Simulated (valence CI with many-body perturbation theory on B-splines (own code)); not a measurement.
**Db56+: magnetic and hyperfine properties of the levels**

Computed by configuration interaction combined with many-body perturbation theory (CI+MBPT): three valence electrons over a frozen Dirac-Fock core [Kr] 4d10, a basis of 8 s, 8 p, 9 d, 9 f, 6 g, 3 h, 2 i functions for each j, with the one-electron correlation potential Σ1 (screened to all orders), the two-electron term Σ2, the three-electron term Σ3, Breit, model QED; selected single and double excitations, second order for the rest, scaled by the run's own slope (own B-spline code, finite nucleus).

No measured spectrum was set against this ion. As an estimate, large intervals hold to a few tenths of a per cent, small ones and those within an open d or f shell to about a per cent. Core correlation moves these levels by up to 9700 cm⁻¹, and in measured spectra 5 to 20 % of such shifts remained as error; rates that hang on mixing are uncertain with them. Only levels of the ground parity were solved; by the run's estimate the other parity begins above the list, which can be wrong where configurations are misplaced. The start configuration was taken from a lighter ion of the sequence.

A/g_I is the dipole constant over the nuclear g factor μ/I (μ in nuclear magnetons, uniformly magnetised nucleus), B/Q the quadrupole constant per barn. Both hold the static response of the core; the bare values leave it out. Large factors of s and p1/2 electrons are usually good to 5 to 10 %; those of open d and f shells near neutrality can be off by tens of per cent, and small factors of p3/2, d and f electrons come from cancelling terms and can be off by a factor of two or in sign, in half-filled shells by more. B is blank for J = 1/2, where it vanishes, and for nearly pure S terms. Energies count from the lowest level.

Levels are named by their leading jj configuration (3d3/2^4 stands for four electrons in 3d with j = 3/2), which in mixed levels can hold well under half, so a name can repeat and another be missing. Letters in brackets count levels of one name in rising energy.

| Level | E (eV) | g | A/g_I (MHz) | A/g_I bare | B/Q (MHz/b) | B/Q bare |
| --- | --- | --- | --- | --- | --- | --- |
| (4f5/2^3) J=9/2 | 0.00 | 0.817 | 22700 | 22300 | 2140 | 1970 |
| (4f5/2^3) J=3/2 | 9.10 | 0.808 | 22900 | 22500 | -1120 | -1020 |
| (4f5/2^3) J=5/2 | 15.05 | 0.809 | 22800 | 22400 | 1430 | 1320 |
| (4f5/2^2 4f7/2) J=11/2 [a] | 29.11 | 0.975 | 16900 | 17200 | 7550 | 6720 |
| (4f5/2^2 4f7/2) J=9/2 [a] | 33.73 | 0.987 | 17000 | 17400 | -7190 | -6570 |
| (4f5/2^2 4f7/2) J=13/2 | 37.12 | 0.993 | 16700 | 17200 | 26200 | 23600 |
| (4f5/2^2 4f7/2) J=5/2 [a] | 37.30 | 0.997 | 15800 | 16200 | -15100 | -13800 |
| (4f5/2^2 4f7/2) J=3/2 [a] | 37.65 | 1.245 | 7700 | 9240 | -8900 | -8250 |
| (4f5/2^2 4f7/2) J=7/2 [a] | 37.73 | 0.982 | 17000 | 17400 | -17400 | -15800 |
| (4f5/2^2 4f7/2) J=15/2 | 41.29 | 1.008 | 16400 | 17000 | 44500 | 40100 |
| (4f5/2^2 4f7/2) J=7/2 [b] | 42.01 | 1.062 | 13400 | 14000 | 7520 | 6610 |
| (4f5/2^2 4f7/2) J=5/2 [b] | 44.52 | 1.077 | 13700 | 14500 | 17100 | 15700 |
| (4f5/2^2 4f7/2) J=1/2 | 44.55 | 0.220 | 48500 | 46300 |  |  |
| (4f5/2^2 4f7/2) J=3/2 [b] | 44.67 | 1.035 | 15600 | 16300 | 5740 | 5320 |
| (4f5/2^2 4f7/2) J=11/2 [b] | 44.92 | 1.030 | 15200 | 15700 | 17300 | 15300 |
| (4f5/2^2 4f7/2) J=9/2 [b] | 48.47 | 1.054 | 14200 | 14900 | 19500 | 17500 |
| (4f5/2 4f7/2^2) J=13/2 [a] | 61.81 | 1.052 | 13600 | 14200 | 16500 | 14800 |
| (4f5/2^2 4f7/2) J=7/2 [c] | 62.32 | 1.201 | 9520 | 10900 | 40100 | 36100 |
| (4f5/2 4f7/2^2) J=9/2 [a] | 66.60 | 1.067 | 13900 | 14700 | -11300 | -10100 |
| (4f5/2 4f7/2^2) J=15/2 | 67.79 | 1.072 | 13400 | 14200 | 31300 | 28000 |
| (4f5/2 4f7/2^2) J=11/2 [a] | 68.00 | 1.094 | 12100 | 12900 | 2640 | 2100 |
| (4f5/2 4f7/2^2) J=7/2 [a] | 68.30 | 1.069 | 13200 | 13800 | -16200 | -14700 |
| (4f5/2 4f7/2^2) J=3/2 [a] | 69.57 | 1.288 | 4160 | 5580 | -3060 | -2660 |
| (4f5/2 4f7/2^2) J=5/2 [a] | 72.33 | 1.165 | 9830 | 10900 | -18400 | -16700 |
| (4f5/2 4f7/2^2) J=9/2 [b] | 72.52 | 1.104 | 11400 | 12100 | 11200 | 10000 |
| (4f5/2 4f7/2^2) J=1/2 | 74.66 | 0.424 | 38400 | 36600 |  |  |
| (4f5/2 4f7/2^2) J=11/2 [b] | 74.79 | 1.078 | 13600 | 14400 | 5490 | 4910 |
| (4f5/2 4f7/2^2) J=13/2 [b] | 75.41 | 1.046 | 14500 | 15100 | 22100 | 20100 |
| (4f5/2 4f7/2^2) J=17/2 | 76.46 | 1.050 | 14200 | 14800 | 58500 | 52800 |
| (4f5/2 4f7/2^2) J=3/2 [b] | 77.31 | 0.997 | 16300 | 16700 | 15000 | 13400 |
| (4f5/2 4f7/2^2) J=5/2 [b] | 78.91 | 0.968 | 18200 | 18600 | -1320 | -1030 |
| (4f5/2 4f7/2^2) J=7/2 [b] | 81.29 | 1.184 | 6920 | 7730 | 39900 | 36000 |
| (4f5/2 4f7/2^2) J=9/2 [c] | 84.41 | 1.061 | 14400 | 15200 | 10200 | 9380 |
| (4f5/2 4f7/2^2) J=7/2 [c] | 87.62 | 1.042 | 15700 | 16500 | 11500 | 10400 |
| (4f7/2^3) J=15/2 | 96.71 | 1.101 | 11400 | 12100 | 25600 | 23000 |
| (4f5/2 4f7/2^2) J=5/2 [c] | 97.94 | 0.982 | 18500 | 19100 | 35800 | 32300 |
| (4f7/2^3) J=9/2 | 100.93 | 1.118 | 11100 | 12000 | -11800 | -10500 |
| (4f7/2^3) J=11/2 | 104.09 | 1.121 | 11100 | 11900 | 4610 | 4170 |
| (4f7/2^3) J=3/2 | 104.64 | 1.106 | 11200 | 12000 | -18000 | -16100 |
| (4f7/2^3) J=5/2 | 115.34 | 1.023 | 13600 | 13800 | 32400 | 29100 |

Cost: the run behind this took 75 s of wall time on one thread of Intel Xeon at 2.3 GHz. The host was shared with other jobs.
